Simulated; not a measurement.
Reactions of `[NH2][SnH2][F]`.

Calculated with an electronic-structure code (gas phase, PBE0-D4/def2-TZVP geometries, no zero-point term in ΔE). CCSD(T)/CBS adds triple-zeta CCSD(T) − MP2 to the extrapolated MP2 energy (def2 sets, frozen cores). This one scheme is used for every species. Double bonds are as drawn, so ΔE can hold a change between cis and trans. Functionals use def2-TZVPP. Open shells (•) are unrestricted, without spin–orbit coupling. Elements past krypton have def2 core potentials. For I, In, Sn outer-core shells are correlated without core-valence functions, which leaves a few kJ/mol of doubt a bond. Each species was taken in one conformer, which may not be the lowest. Close contacts that the SMILES don't draw, and that count in the energies: O···B 1.81 Å in `BC(O)(F)Cl`.

| reaction | r2SCAN-D4 (eV) | ωB97M-V (eV) | B2PLYP (eV) | CCSD/CBS(def2) (eV) |
| --- | --- | --- | --- | --- |
| `[NH2][SnH2][F]` + ethane → `C[CH2][SnH2][F]` + NH₃ | 0.27 | 0.26 | 0.30 | 0.24 |
| `[NH2][SnH2][F]` + `BC(O)(F)Cl` → `[BH2][SnH2][NH2]` + `OC(F)(F)Cl` | 1.12 | 1.10 | 1.13 | 1.07 |
| `[NH2][SnH2][F]` + `[SiH3]/C=C/I` → `[F][SnH2][I]` + `N/C=C/[SiH3]` | -1.30 | -1.24 | -1.18 | -1.17 |
| `[NH2][SnH2][F]` + `C=CCC` → `C=[CH][SnH2][F]` + `CCN` | 0.70 | 0.67 | 0.69 | 0.68 |
| `[NH2][SnH2][F]` + `OCO[SiH3]` → `[OH][SnH2][F]` + `NCO[SiH3]` | -0.37 | -0.34 | -0.36 | -0.36 |
| `[NH2][SnH2][F]` + `BC(F)OC#C` → `C#C[O][SnH2][NH2]` + `BC(F)F` | 0.05 | 0.08 | 0.10 | 0.11 |
| `[NH2][SnH2][F]` + `[OH]`• → `[NH2][SnH][F]`• + H₂O | -2.12 | -2.03 | -2.07 | -1.95 |
| `[NH2][SnH2][F]` + CH₃NH₂ → `C[NH][SnH2][F]` + NH₃ | 0.02 | 0.02 | 0.03 | 0.00 |
| `[NH2][SnH2][F]` + `C[O][In]([F])[Cl]` → `C[O][SnH]([NH2])[F]` + `[F][InH][Cl]` | -0.23 | -0.24 | -0.19 | -0.22 |
| `[NH2][SnH2][F]` + CH₃OH → `C[O][SnH2][NH2]` + H–F | 0.54 | 0.52 | 0.53 | 0.45 |

Task: Give the CCSD(T)/CBS values in the same order. (Estimate.)

Result: the program gave: 0.23, 1.12, -1.13, 0.68, -0.36, 0.11, -2.03, -0.01, -0.21, 0.42 eV.

Largest T1 diagnostic: 0.018, for `[NH2][SnH][F]`•.

Wall-clock times of runs on species here (2 to 12 atoms): PBE0-D4/def2-TZVPP single point (30 runs), 0.15 to 3.8 s each on 2 to 4 threads; B97M-V/def2-TZVPP single point (26 runs), 0.45 to 12 s each on 2 to 4 threads; PBE0-D4/def2-TZVP relaxation (30 runs), 0.76 s to 2.1 min each on 2 to 4 threads; CCSD(T)/def2-TZVPP single point (30 runs), 0.25 s to 7.1 min each on 2 to 4 threads, plus one NVIDIA H100 GPU for 2 of the runs. They ran on various AMD EPYC, Arm Neoverse and Intel Xeon processors (where recorded). Some hosts and some GPUs were shared, and the program was a development build.
